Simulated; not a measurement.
Total energies of C10H12O2 (`CC(C)c1ccc(C(=O)O)cc1`).

```xyz
24

C     1.346    2.070    1.604
C    -0.075    1.619    1.278
C    -0.829    1.222    2.545
C    -0.082    0.505    0.262
C    -0.691    0.679   -0.976
C    -0.705   -0.336   -1.918
C    -0.102   -1.555   -1.631
C    -0.084   -2.674   -2.595
O     0.425   -3.747   -2.395
O    -0.705   -2.385   -3.754
C     0.512   -1.741   -0.396
C     0.520   -0.723    0.536
H     1.330    2.914    2.297
H     1.881    2.376    0.702
H     1.917    1.265    2.073
H    -0.601    2.467    0.826
H    -1.854    0.922    2.319
H    -0.864    2.058    3.247
H    -0.339    0.385    3.048
H    -1.164    1.628   -1.205
H    -1.184   -0.186   -2.877
H    -0.632   -3.180   -4.299
H     0.978   -2.697   -0.187
H     1.003   -0.886    1.494
```

Charge 0, multiplicity 1. The structure was optimised at the PBE0-D4/def2-TZVP level. It is one conformer, not always the lowest. Basis def2-TZVPP.

RPA on PBE orbitals: Hartree–Fock energy of these orbitals -535.51902 Eh, correlation -3.28739 Eh (frozen core).

```tsv
functional	energy without D4 (Eh)	D4 term (kJ/mol)
LDA (SPW92)	-534.32552	–
BLYP	-538.77118	-148.5
PBE0	-538.35214	-58.2
B3LYP	-538.98787	-107.7
r2SCANh	-538.65357	-20.0
r2SCAN0	-538.61608	-21.8
HSE06 (plane-wave form)	-538.32307	-54.0
BHLYP	-538.66183	-76.7
CAM-B3LYP	-538.71073	-58.6
LC-ωPBE	-538.61464	–
ωB97X-V	-538.82334	–
ωB97M-V	-538.77203	–
B2PLYP	-538.53467	–
PBE-QIDH	-538.27159	–
```

Problem. Give the same for PBE, revPBE, r2SCAN, B97M-V. (Best estimate.)

Solution. Computed: 
```json
{"functional": "PBE", "energy without D4 (Eh)": "-538.30874", "D4 term (kJ/mol)": "-68.3"}
{"functional": "revPBE", "energy without D4 (Eh)": "-538.81500", "D4 term (kJ/mol)": "-217.1"}
{"functional": "r2SCAN", "energy without D4 (Eh)": "-538.68022", "D4 term (kJ/mol)": "-19.1"}
{"functional": "B97M-V", "energy without D4 (Eh)": "-538.96365", "D4 term (kJ/mol)": "–"}
```

B3LYP takes the VWN-RPA correlation (the form of Gaussian; ORCA's B3LYP/G). HSE06 is the plane-wave form, built on full-range PBE exchange. The double hybrids freeze the cores in their second-order part.

LC-ωPBE has ω = 0.4 bohr⁻¹.

Wall times of runs on this molecule (24 atoms): wB97M-V/def2-TZVPP single point, 10 s; wB97X-V/def2-TZVPP single point, 12 s; B97M-V/def2-TZVPP single point, 14 s; LC-wPBE/def2-TZVPP single point, 16 s; PBE0-D4/def2-TZVPP single point, 22 s; PBE0-D4/def2-TZVP relaxation, 46 s. They ran on one NVIDIA H100 GPU, with 4 threads of AMD EPYC 7R13. The hosts and some GPUs were shared, so the times are rough. The program was a development build.
